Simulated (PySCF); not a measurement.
Ga(H)(OH)2(NH3) (GaH6NO2), SMILES N.[OH][GaH][OH] (of its parts, which are bonded in the computed structure), neutral, multiplicity 1.

The structure is a stationary point at PBE-D3(BJ)/def2-SVP. The structure was generated by enumeration; whether it is a known compound was not checked. One conformer was computed; it need not be the lowest.

Method: PySCF 2.14.0 with PBE-D3(BJ)/def2-SVP.

Frequencies are harmonic and unscaled.

Problem. List the normal modes with their intensities. (The exact figures need the calculation; the answer reports its results.)

Solution. 
| mode | ν (cm⁻¹) | IR (km/mol) | moving atoms (share of kinetic energy) |
|---|---|---|---|
| 1 | 37 | 19.7 | O 46 %, H 30 %, N 19 % |
| 2 | 148 | 61.1 | O 42 %, H 35 %, N 15 %, Ga 9 % |
| 3 | 155 | 48.9 | H 60 %, O 25 %, Ga 9 % |
| 4 | 173 | 2.0 | H 92 % |
| 5 | 187 | 3.6 | O 50 %, H 33 %, Ga 16 % |
| 6 | 250 | 60.1 | H 86 % |
| 7 | 359 | 51.5 | N 55 %, H 25 %, Ga 19 % |
| 8 | 498 | 34.5 | H 87 % |
| 9 | 548 | 17.7 | H 82 %, N 12 % |
| 10 | 613 | 71.3 | H 81 %, N 9 %, O 9 % |
| 11 | 616 | 15.8 | O 77 %, H 13 %, Ga 8 % |
| 12 | 629 | 113.1 | H 77 % |
| 13 | 642 | 103.4 | O 66 %, Ga 22 %, H 11 % |
| 14 | 774 | 82.4 | H 90 %, O 9 % |
| 15 | 800 | 112.7 | H 90 % |
| 16 | 1087 | 186.6 | H 82 %, N 18 % |
| 17 | 1550 | 23.4 | H 95 % |
| 18 | 1576 | 16.6 | H 95 % |
| 19 | 1912 | 179.1 | H 99 % |
| 20 | 3372 | 7.1 | H 98 % |
| 21 | 3504 | 52.9 | H 92 %, N 8 % |
| 22 | 3529 | 38.1 | H 92 %, N 8 % |
| 23 | 3737 | 25.4 | H 94 % |
| 24 | 3759 | 27.7 | H 94 % |
